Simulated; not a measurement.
Calculated with an electronic-structure code (gas phase, PBE0-D4/def2-TZVP geometries, no zero-point term in ΔE). CCSD(T)/CBS adds triple-zeta CCSD(T) − MP2 to the extrapolated MP2 energy (def2 sets, frozen cores). DFT in def2-TZVPP. B3LYP here is the variant with VWN-RPA as its local correlation; programs differ in this. Each species was taken in one conformer, which may not be the lowest.

Reaction (ligand exchange at a B–C bond): `BC(B)[SiH3]` + `OC(F)Cl` → `BOC(F)Cl` + `BC[SiH3]`

`BC(B)[SiH3]`:

Z-matrix (Å, degrees):
```
Si
C 1 1.911
B 1 2.450 2 39.0
H 1 1.480 2 112.2 3 -96.5
H 1 1.494 2 109.3 3 23.9
H 1 1.483 2 107.6 3 140.8
B 2 1.530 1 107.2 3 115.2
H 2 1.091 1 108.2 3 -117.3
H 3 1.196 1 121.5 2 106.3
H 3 1.199 1 95.0 2 -124.4
H 7 1.198 2 120.8 1 124.7
H 7 1.197 2 120.0 1 -56.5
```

`OC(F)Cl`:

Cartesian coordinates in Å:
```
O -0.601 0.062 -0.950
C 0.014 0.246 0.234
F 1.322 0.565 0.070
Cl -0.036 -1.220 1.267
H -0.213 -0.701 -1.396
H -0.486 1.047 0.775
```

`BOC(F)Cl`:

Z-matrix (Å, degrees):
```
C
O 1 1.371
Cl 1 1.773 2 109.9
F 1 1.342 2 108.2 3 118.7
H 1 1.092 2 112.5 3 -120.2
B 2 1.356 1 121.3 3 114.7
H 6 1.199 2 119.5 1 0.2
H 6 1.191 2 116.4 1 180.0
```

`BC[SiH3]`:

Z-matrix (Å, degrees):
```
C
Si 1 1.896
B 1 1.532 2 106.4
H 1 1.094 2 104.2 3 -121.9
H 1 1.094 2 104.4 3 122.1
H 2 1.486 1 111.0 3 -59.0
H 2 1.486 1 110.8 3 62.0
H 2 1.486 1 108.7 3 -178.5
H 3 1.198 1 120.6 2 88.6
H 3 1.198 1 120.7 2 -87.3
```

CCSD(T)/CBS gives -89.7 kJ/mol.

Question: Another level gave -89.2 kJ/mol. Which?
A. ωB97M-V/def2-TZVPP
B. revPBE-D4/def2-TZVPP
C. B3LYP/def2-TZVPP
D. r2SCAN/def2-TZVPP

Answer: A. ωB97M-V -89.2, r2SCAN -85.1, revPBE-D4 -77.9, B3LYP -100.8 kJ/mol.

Question: What do rigid-rotor, harmonic-oscillator terms from PBE0-D4/def2-TZVP frequencies (298.15 K, 1 bar) make of the CCSD(T)/CBS value? (An estimate is asked.)

Answer: Computed: ΔZPE = -0.6 kJ/mol, ΔH = -90.1 kJ/mol, ΔS = 6 J/(mol·K), ΔG = -91.8 kJ/mol.

Largest T1 diagnostic among the species: 0.013.

The D4 term adds +4.2 kJ/mol with B3LYP and +2.0 kJ/mol with PBE0; it sums over pairs of atoms, weighted by their polarisabilities, and B3LYP, whose exchange is more repulsive, gets the larger term. Leaving LDA and LC-ωPBE aside and taking each functional with its dispersion term where it has one, the values, not all of them listed here, spread over 22.8 kJ/mol, from CAM-B3LYP-D4 to revPBE-D4. LDA lies +6.2 kJ/mol from PBE without D4.

CCSD(T)/CBS has its own doubt, a few kJ/mol and more with outer-core shells, so smaller differences from it don't rank the levels.

Wall-clock times of runs on species here (6 to 12 atoms): revPBE-D4/def2-TZVPP single point (4 runs), 1.2 to 2.9 s each; LC-wPBE/def2-TZVPP single point (4 runs), 1.6 to 3.5 s each; CAM-B3LYP-D4/def2-TZVPP single point (4 runs), 1.9 to 4.5 s each; B97M-V/def2-TZVPP single point (4 runs), 4.9 to 14 s each; PBE0-D4/def2-TZVP relaxation (4 runs), 13 to 54 s each; PBE0-D4/def2-TZVP vibrational analysis (4 runs), 47 s to 2.7 min each. They ran on 2 threads of various AMD EPYC and Arm Neoverse processors. The hosts were shared with other jobs. The program was a development build.
